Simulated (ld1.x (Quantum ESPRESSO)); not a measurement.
# LDA (PZ) RRKJ dataset for Rn, scalar-relativistic all-electron reference.

```
Element                 : radon (Rn)
Generator               : ld1.x (Quantum ESPRESSO) 7.5
Type                    : norm-conserving RRKJ (Kleinman–Bylander form)
Functional              : LDA (PZ)
Relativity              : scalar-relativistic
Frozen core             : [Xe] 4f14
Valence charge          : 18
Reference configuration : 5d10 6s2 6p5.75 (charge +0.25)
Partial waves           : 6p (bound): rc 2.05 bohr; 5d (bound): rc 1.10 bohr; 6s (bound): rc 1.30 bohr
Local potential         : the s channel
Core correction         : Bessel-smoothed model core, default radius (core density twice the valence density)
rho0                    : 0.001
```

All-electron outer shells of the reference configuration (LDA (PZ), scalar-relativistic, ld1.x):

| shell | level (eV) | outermost node (bohr) | outermost maximum (bohr) |
| --- | --- | --- | --- |
| 5s | -204.09 | 0.42 | 0.72 |
| 5p | -130.09 | 0.45 | 0.81 |
| 5d | -48.62 | 0.48 | 0.94 |
| 6s | -24.31 | 0.90 | 1.64 |
| 6p | -9.88 | 1.04 | 2.06 |

(1) Does this generation succeed?

Results:

(1) No. ld1.x (Quantum ESPRESSO) 7.5 stopped with "compute_phi: phi has nodes before r_c": the RRKJ expansion in Bessel functions gave a pseudo-wave with a node inside its radius. Before that it printed "This function has    1 nodes for 0 < r <    2.056".

Time and hardware: the calculation behind this lasted 0.1 s of wall time on one thread (processor not recorded).
